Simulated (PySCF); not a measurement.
## C8H11P: calculation and literature

Molfile (atoms numbered from 1):
```
C8H11P
     RDKit          3D

 20 20  0  0  0  0  0  0  0  0999 V2000
   -2.0201    1.2379    0.4459 C   0  0  0  0  0  0  0  0  0  0  0  0
   -1.2632    0.5462   -1.0991 P   0  0  0  0  0  0  0  0  0  0  0  0
   -2.0391   -1.1273   -1.0923 C   0  0  0  0  0  0  0  0  0  0  0  0
    0.4302    0.1961   -0.4679 C   0  0  0  0  0  0  0  0  0  0  0  0
    1.2889    1.2937   -0.2978 C   0  0  0  0  0  0  0  0  0  0  0  0
    2.5918    1.1208    0.1592 C   0  0  0  0  0  0  0  0  0  0  0  0
    3.0726   -0.1603    0.4332 C   0  0  0  0  0  0  0  0  0  0  0  0
    2.2383   -1.2600    0.2495 C   0  0  0  0  0  0  0  0  0  0  0  0
    0.9268   -1.0839   -0.1938 C   0  0  0  0  0  0  0  0  0  0  0  0
   -1.9279    0.5499    1.3009 H   0  0  0  0  0  0  0  0  0  0  0  0
   -1.5246    2.1864    0.6999 H   0  0  0  0  0  0  0  0  0  0  0  0
   -3.0843    1.4526    0.2627 H   0  0  0  0  0  0  0  0  0  0  0  0
   -1.5922   -1.7536   -1.8788 H   0  0  0  0  0  0  0  0  0  0  0  0
   -1.9546   -1.6442   -0.1229 H   0  0  0  0  0  0  0  0  0  0  0  0
   -3.1061   -1.0070   -1.3333 H   0  0  0  0  0  0  0  0  0  0  0  0
    0.9303    2.3006   -0.5349 H   0  0  0  0  0  0  0  0  0  0  0  0
    3.2411    1.9899    0.2914 H   0  0  0  0  0  0  0  0  0  0  0  0
    4.0983   -0.2999    0.7826 H   0  0  0  0  0  0  0  0  0  0  0  0
    2.6079   -2.2678    0.4556 H   0  0  0  0  0  0  0  0  0  0  0  0
    0.2906   -1.9618   -0.3231 H   0  0  0  0  0  0  0  0  0  0  0  0
  1  2  1  0
  2  3  1  0
  2  4  1  0
  4  5  2  0
  5  6  1  0
  6  7  2  0
  7  8  1  0
  8  9  2  0
  9  4  1  0
  1 10  1  0
  1 11  1  0
  1 12  1  0
  3 13  1  0
  3 14  1  0
  3 15  1  0
  5 16  1  0
  6 17  1  0
  7 18  1  0
  8 19  1  0
  9 20  1  0
M  END
```

Published estimates (parent shift plus substituent increments) and measurements: δ 13C C5/C9 130.1; C6/C8 127.9; C7 127.5 ppm (estimated from measurements, as parent shift plus tabulated substituent increment; solution, not stated per compound (mostly CDCl3 or CCl4); Pretsch, Buehlmann, Badertscher, Structure Determination of Organic Compounds, 4th ed. (2009)).
δ 31P P2 -46.0 ppm (measured; O. Kühl, Phosphorus-31 NMR Spectroscopy, Springer 2008, chapter 6 (publisher's sample)).

Non-relativistic, no solvent, averaged over atoms made equivalent by symmetry, fast rotation or ring inversion, one computed conformer. PBE/pcSseg-1 with gauge-including orbitals; geometry from PBE0-D3(BJ)/def2-SVP; PySCF.

Q: What does the calculation give, and how does it compare?

A: 
Reference values: estimated from measurements, as parent shift plus tabulated substituent increment (solution, not stated per compound (mostly CDCl3 or CCl4); Pretsch, Buehlmann, Badertscher, Structure Determination of Organic Compounds, 4th ed. (2009)).
```csv
atoms,quantity,reference,computed,"computed, scaled"
C5/C9,δ 13C,130.1,132.7,130.5
C6/C8,δ 13C,127.9,131.3,129.1
C7,δ 13C,127.5,129.9,127.7
```

Reference values: measured (O. Kühl, Phosphorus-31 NMR Spectroscopy, Springer 2008, chapter 6 (publisher's sample)).
```tsv
atoms	quantity	reference	computed
P2	δ 31P vs 85 % H3PO4	-46.0	-58.4
```

Computed shifts are σ(ref) − σ with the named reference compound (TMS for H and C) calculated as an isolated molecule at the same level. The measured values may be among those fitted. Empirical linear scaling, fitted to shifts measured mostly in CDCl3 for H and C (δ vs TMS): 13C (scatter 1.8 ppm rms, 2.0 ppm with the 1 outlier that the fit left out). Occasional misses reach two or three times the rms, and more in compound classes unlike the fitted ones.

Q: How far are the unscaled 13C shifts from the references?

A: Mean signed difference +2.80 ppm, mean absolute 2.80 ppm over 3 comparisons; the largest is +3.4 ppm at C6/C8 (aromatic CH).

4 of the 5 published NMR values on file for this molecule are compared. The rest: values from further sources.

The carbons averaged at δ 17.8 differ by 8 ppm in this conformer.

Cost: the PBE/pcSseg-1 NMR shielding run behind this (20 atoms in its input) needed 45 s (wall time) on one thread of AMD EPYC 7R13, with a peak memory of 1 GiB. The host was shared with other jobs, which can slow a run.
